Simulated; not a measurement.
All-electron atom: Po3+ in [Hg] 6p1. Method: scalar-relativistic Kohn-Sham, OLYP, spin-polarised, spherical densities, point nucleus; open shells are filled with parallel spins first (spin-orbit coupling, left out, can overturn this in heavy ions); computed with a radial shooting solver on a logarithmic mesh with Libxc functionals.

Local quantities along the radius. ELF = 1/(1 + alpha^2) is the electron localisation function; alpha = (tau - tau_W)/tau_unif compares the Pauli kinetic energy density with that of the uniform gas (summed over spins); r v_xc is r times the local exchange-correlation potential of spin up (hartree bohr); s = |grad rho|/(2 (3 pi^2)^(1/3) rho^(4/3)) is the reduced gradient; 4 pi r^2 rho is in e/bohr. tau is taken from the large components.

r (bohr)     ELF    alpha   r v_xc       s  4 pi r^2 rho
0.0008258  1.000  0.02082  -0.1220   1.023         10.67
0.001128   0.999  0.02288  -0.1375  0.8692         16.58
0.001554   0.999  0.02620  -0.1665  0.7566         25.56
0.002122   0.999  0.03137  -0.2055  0.6822         37.95
0.002923   0.998  0.04026  -0.2551  0.6366         54.85
0.003993   0.997  0.05572  -0.3118  0.6187         74.80
0.005499   0.993  0.08663  -0.3757  0.6266         96.05
0.007512   0.977   0.1518  -0.4375  0.6595         112.3
0.01035    0.911   0.3133  -0.4889  0.7109         118.2
0.01413    0.674   0.6952  -0.5122  0.7340         112.1
0.01946    0.370    1.305  -0.5243  0.6052         104.5
0.02659    0.387    1.259  -0.6322  0.3526         114.9
0.03662    0.653   0.7293  -0.7855  0.2878         145.6
0.05003    0.734   0.6014  -0.9094  0.3982         160.2
0.06889    0.482    1.036  -0.9322  0.4720         137.0
0.09412    0.380    1.278   -1.017  0.2606         128.6
0.1296     0.679   0.6883   -1.219  0.2592         151.1
0.1771     0.582   0.8478   -1.259  0.4661         121.6
0.2439     0.305    1.511   -1.228  0.2571         86.96
0.3331     0.677   0.6909   -1.478  0.2174         103.2
0.4588     0.612   0.7961   -1.479  0.4948         72.60
0.6318     0.313    1.481   -1.230  0.4786         34.66
0.8631     0.621   0.7805   -1.326  0.3768         26.59
1.189      0.592   0.8302   -1.250  0.6255         15.74
1.624      0.393    1.243   -1.024  0.8690         6.494
2.236      0.425    1.163  -0.8742   1.247         2.265
3.055      0.377    1.287  -0.5063   2.396        0.5476
4.207      0.075    3.519  -0.5606   6.251       0.05990
5.748      0.002    24.34  -0.3029   24.65      0.002138

On this mesh the ELF has minima near r = 0.023, 0.081, 0.24, 0.63, 1.9 bohr, which separate the shells, and maxima near 0.050 (0.73), 0.15 (0.70), 0.39 (0.71), 1.0 (0.67), 2.6 (0.45).

Time and hardware: the run behind this took 0.45 s of wall time on one thread (processor not recorded).
